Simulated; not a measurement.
Predict a relaxed structure of Ga(NH2tBu)Et3 (C10H26GaN), charge 0, singlet, at PBE-D4/def2-SVP.


Cartesian coordinates in Å:
```
Ga -0.1911 0.8979 0.2362
N 0.8233 -0.7984 -0.7227
C 0.8552 -2.2223 -0.2570
C 1.6522 -3.0686 -1.2655
C 1.5304 -2.2588 1.1198
C -0.5900 -2.7275 -0.1629
H 0.4363 -0.7651 -1.6787
H 1.7909 -0.4541 -0.8192
H 1.1846 -3.0396 -2.2719
H 1.6943 -4.1293 -0.9463
H 2.6968 -2.7046 -1.3588
H 2.5638 -1.8567 1.0722
H 0.9655 -1.6579 1.8573
H 1.5912 -3.3016 1.4879
H -1.1718 -2.1373 0.5699
H -1.1060 -2.6563 -1.1427
H -0.6033 -3.7898 0.1500
C -2.1538 0.4327 0.1449
C -3.0286 1.6932 0.2265
H -2.4253 -0.2664 0.9667
H -2.3703 -0.1142 -0.8002
H -4.1186 1.4747 0.1714
H -2.8638 2.2495 1.1744
H -2.8026 2.4050 -0.5963
C 0.3943 2.2261 -1.1772
C -0.1294 1.9454 -2.5917
H 1.5050 2.3183 -1.1836
H 0.0318 3.2238 -0.8408
H 0.1545 2.7238 -3.3355
H 0.2524 0.9826 -3.0066
H -1.2385 1.8707 -2.6127
C 0.7033 1.0943 2.0335
C 0.5119 2.5078 2.6053
H 1.7901 0.8711 1.9392
H 0.3003 0.3423 2.7483
H 1.0004 2.6495 3.5953
H 0.9278 3.2845 1.9282
H -0.5631 2.7552 2.7435
```
 This is one stationary point.

Cost: the PBE-D4/def2-SVP relaxation behind this (38 atoms in its input) took 64 s of wall time on 4 threads of Arm Neoverse V1. Launch command: `dft run in.yaml --threads 4 --pin off --events-out ev --progress --plain --max-ram 6963MiB`. The host was shared, so the time is rough. The program was a development build.
